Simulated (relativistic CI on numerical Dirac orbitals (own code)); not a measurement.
Slater and spin-orbit integrals, Bh93+

Method of calculation: Dirac-Coulomb-Breit CI, KLI orbitals optimised for each configuration, a model potential for QED, unscaled Slater integrals (own radial code, finite nucleus).

Slater integrals F^k, G^k are unscaled and averaged over j, outside the closed core [Ne]; ζ comes from projecting the Hamiltonian with its Breit term on Σ l·s of the shell.

- 3s²3p²: F^2(3p,3p) = 833450, ζ(3p) = 1.252e+07 cm⁻¹; <r>(3p) = 0.1128, <r^2>(3p) = 0.01494 (bohr units).
- 3s²3p3d: ζ(3p) = 1.252e+07, F^2(3p,3d) = 855450, G^1(3p,3d) = 896090, G^3(3p,3d) = 599370, ζ(3d) = 1.4251e+06 cm⁻¹; <r>(3p) = 0.1128, <r^2>(3p) = 0.01495, <r>(3d) = 0.1034, <r^2>(3d) = 0.01235 (bohr units).
- 3s3p³: F^2(3p,3p) = 833370, G^1(3s,3p) = 1.0898e+06, ζ(3p) = 1.2523e+07 cm⁻¹; <r>(3s) = 0.1091, <r^2>(3s) = 0.01376, <r>(3p) = 0.1128, <r^2>(3p) = 0.01494 (bohr units).

Averages of the first 10 configurations, taken without configuration mixing, which lowers the lowest level and can move excited configurations by several eV; other configurations of the list can lie among them:

| Configuration | Parity | States | Average energy above the lowest level (eV) |
| --- | --- | --- | --- |
| 3s²3p² | even | 15 | 3094.2 |
| 3s²3p3d | odd | 60 | 4502.8 |
| 3s3p³ | odd | 40 | 4969.8 |
| 3s²3d² | even | 45 | 5925.7 |
| 3p⁴ | even | 15 | 6884.2 |
| 3s3p²3d | even | 300 | 6361.7 |
| 3p²3d² | even | 675 | 9648.7 |
| 3s3p3d² | odd | 540 | 7767.8 |
| 3p³3d | odd | 200 | 8259.3 |
| 3s²3d4s | even | 20 | 10807.7 |

The run behind this took 1.2 s of wall time on one thread (processor not recorded).
